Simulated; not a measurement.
`CNBB(O)S`. Total charge 0; spin multiplicity 1.

```xyz
13

C     0.578    1.117   -2.007
N     0.123    0.717   -0.696
B     0.125   -0.557   -0.155
B    -0.441   -0.826    1.430
O     0.011   -1.820    2.246
S    -1.722    0.279    2.095
H    -0.230    1.574   -2.587
H     0.933    0.238   -2.543
H     1.398    1.840   -1.943
H    -0.229    1.484   -0.139
H     0.565   -1.440   -0.849
H     0.672   -2.368    1.814
H    -1.783   -0.237    3.336
```

Question: What are the harmonic wavenumbers in cm⁻¹ at PBE0-D4/def2-TZVP (finite differences of forces, unscaled)? (Best estimate.)

Answer: The calculation gave: 57, 90, 144, 182, 272, 318, 384, 415, 489, 584, 600, 731, 784, 887, 915, 995, 1079, 1144, 1150, 1195, 1321, 1364, 1449, 1485, 1491, 1571, 2538, 2694, 3036, 3091, 3149, 3587, 3872.

Question: Is this a minimum?

Answer: Yes, all 33 modes are real.

Question: Give the ideal-gas thermochemistry at 298.15 K and 1 bar (rigid rotor, harmonic oscillator; point group C1, symmetry number 1).

Answer: Zero-point energy 257.6 kJ/mol; H(298) − E = 281.4 kJ/mol; entropy 371.9 J/(mol·K), of which translation 166.6, rotation 117.8, vibration 87.4; G(298) − E = 170.5 kJ/mol. Modes under 100 cm⁻¹ are hindered rotations or soft bends, so the harmonic entropy is rough.

Question: Rotational constants (cm⁻¹)?

Answer: 0.1556, 0.04769, 0.03714.

Wall times of runs on this molecule (13 atoms): PBE0-D4/def2-TZVP relaxation, 2.7 min; PBE0-D4/def2-TZVP vibrational analysis, 4.1 min. They ran on 4 threads (processor not recorded). The program was a development build.
